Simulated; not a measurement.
Relaxations of different proposals for one formula. Sn(Me)4, drawn as [CH3][Sn]([CH3])([CH3])[CH3]. Multiplicity 1 throughout.

Start A:

```xyz
17

C     -0.2994    -1.5294    -1.5413
Sn    -0.0005     0.0076    -0.0040
C     -0.0672     2.0060    -0.9163
C     -1.5849    -0.1656     1.5044
C      1.9506    -0.3088     0.9516
H     -1.1255    -1.2631    -2.1900
H     -0.5207    -2.4844    -1.0769
H      0.5940    -1.6388    -2.1448
H     -1.0263     2.1739    -1.3934
H      0.7091     2.1079    -1.6668
H      0.0801     2.7710    -0.1628
H     -1.1577    -0.3632     2.4811
H     -2.1548     0.7539     1.5584
H     -2.2613    -0.9756     1.2546
H      2.1929    -1.3652     0.9765
H      2.7289     0.2082     0.4007
H      1.9423     0.0656     1.9686
```
Charge 0, spin multiplicity 1.

Method: PBE0/def2-TZVP with def2 ECPs, restricted.

```
                                                           start  first stationary point  final structure  point group; torsions C1-Sn2-C3-H9, C1-Sn2-C4-H12 (°)  ΔE (kcal/mol)
-  -------------------------------------------------------------  ----------------------  ---------------  -----------------------------------------------------  -------------
A   torsions set: C1-Sn2-C3-H9 = 60 deg, C1-Sn2-C4-H12 = 120 deg                 minimum       same bonds                                             Td; 60, 60            0.0
B                        reference geometry (rough xTB geometry)                 minimum       same bonds                                          Td; -180, -60            0.0
C     torsions set: C1-Sn2-C3-H9 = 60 deg, C1-Sn2-C4-H12 = 0 deg                 minimum       same bonds                                            Td; 60, -59            0.0
D  torsions set: C1-Sn2-C3-H9 = -60 deg, C1-Sn2-C4-H12 = -60 deg                 minimum       same bonds                                           Td; -60, -60            0.0
E  torsions set: C1-Sn2-C3-H9 = 180 deg, C1-Sn2-C4-H12 = 120 deg                 minimum       same bonds                                           Td; -180, 60            0.0
```

ΔE is the electronic energy of the final structure above the lowest one found. Bonds are judged by distance (1.2 times the sum of covalent radii, 1.32 for bridging hydrogen, 1.5 where pieces are held stiffly; atoms across a flat four-ring of two O, N, S or halogen bridges, and doubly bridged s-block atoms, are not joined). A few starts can't show that the lowest structure is among them.
